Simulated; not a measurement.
Q: Lv, 116 electrons, occupied as [Rn] 5f14 6d10 7s2 7p4 (a chosen configuration; the ground configuration is not known). Calculated with a radial shooting solver on a logarithmic mesh with Libxc functionals: scalar-relativistic Kohn-Sham, SCAN, spin-polarised, spherical densities, finite nucleus; open shells are filled with parallel spins first (spin-orbit coupling, left out, can overturn this in heavy ions); meta-GGA in the generalised Kohn-Sham scheme; Fermi nuclear charge, rms radius 6.12 fm (estimated from 0.836 A^(1/3) + 0.57 fm). Some entries of the table are withheld. Estimate them.

| orbital | occ. | eigenvalue (eV) | <r> (bohr) | r(max) (bohr) |
|---|---|---|---|---|
| 1s up | 1 | -212195.5 | 0.009131 | 0.004745 |
| 1s down | 1 | -212195.5 | 0.009131 | 0.004745 |
| 2s up | 1 | -44055.57 | 0.03840 | 0.03185 |
| 2s down | 1 | -44055.55 | 0.03840 | 0.03185 |
| 2p up | 3 | -32174.44 | 0.03965 | 0.03031 |
| 2p down | 3 | -32174.42 | 0.03965 | 0.03031 |
| 3s up | 1 | -11940.01 | 0.1008 | 0.09297 |
| 3s down | 1 | -11939.99 | 0.1008 | 0.09297 |
| 3p up | 3 | -8781.603 | 0.1118 | 0.1029 |
| 3p down | 3 | -8781.584 | 0.1118 | 0.1029 |
| 3d up | 5 | -7004.521 | 0.1037 | 0.08575 |
| 3d down | 5 | -7004.503 | 0.1037 | 0.08575 |
| 4s up | 1 | -3491.452 | 0.2150 | 0.2067 |
| 4s down | 1 | -3491.433 | 0.2150 | 0.2067 |
| 4p up | 3 | -2470.685 | 0.2444 | 0.2344 |
| 4p down | 3 | -2470.671 | 0.2444 | 0.2344 |
| 4d up | 5 | -1792.971 | 0.2529 | 0.2376 |
| 4d down | 5 | -1792.953 | 0.2529 | 0.2376 |
| 4f up | 7 | -1184.408 | 0.2393 | 0.1999 |
| 4f down | 7 | -1184.386 | 0.2393 | 0.1999 |
| 5s down | 1 | -945.8738 | 0.4225 | 0.4103 |
| 5s up | 1 | -945.8699 | 0.4224 | 0.4103 |
| 5p down | 3 | -604.5789 | 0.4923 | 0.4752 |
| 5p up | 3 | -604.5244 | 0.4922 | 0.4752 |
| 5d down | 5 | -353.4243 | 0.5519 | 0.5205 |
| 5d up | 5 | -353.3781 | 0.5519 | 0.5205 |
| 6s down | 1 | -190.1381 | 0.8453 | 0.8022 |
| 6s up | 1 | -189.9303 | 0.8442 | 0.8021 |
| 5f up | 7 | -126.3731 | 0.6394 | 0.5648 |
| 5f down | 7 | -126.3473 | 0.6395 | 0.5647 |
| 6p down | 3 | -94.7893 | (1) | (2) |
| 6p up | 3 | -94.3992 | (3) | (4) |
| 6d down | 5 | -26.6136 | 1.401 | 1.208 |
| 6d up | 5 | -26.5580 | 1.410 | 1.213 |
| 7s up | 1 | -21.8143 | 2.005 | 1.753 |
| 7s down | 1 | -21.2015 | 1.972 | 1.752 |
| 7p up | 3 | -6.0661 | 2.983 | 2.493 |
| 7p down | 1 | -4.7182 | 3.007 | 2.442 |

A: 
(1) 6p down <r> (bohr): 1.054
(2) 6p down r(max) (bohr): 0.9755
(3) 6p up <r> (bohr): 1.053
(4) 6p up r(max) (bohr): 0.9744

The run behind this took 0.6 s of wall time on one thread (processor not recorded).
